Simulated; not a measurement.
Bk61+, configuration [Kr] (the NIST ground configuration). Method: scalar-relativistic Kohn-Sham, HCTH/407, spin-polarised, spherical densities, point nucleus; computed with a radial shooting solver on a logarithmic mesh with Libxc functionals. Some entries of the table are withheld. Estimate them.

orbital  occ.  eigenvalue (eV)  <r> (bohr)
1s          2        -135981.3         (1)
2s          2        -28903.25     0.05271
2p          6        -24188.35     0.04992
3s          2        -9972.849      0.1345
3p          6              (2)      0.1392
3d         10        -7674.746      0.1263
4s          2        -4766.792      0.2681
4p          6        -4283.686      0.2824
4d          0        -3888.212      0.2791
4f          0        -3562.746      0.2541
5s          0              (3)      0.4537
5p          0        -2552.376      0.4779

Answer. 
(1) 1s <r> (bohr): 0.01257
(2) 3p eigenvalue (eV): -8666.597
(3) 5s eigenvalue (eV): -2775.724

Timing: the run behind this took 0.22 s of wall time on one thread (processor not recorded).
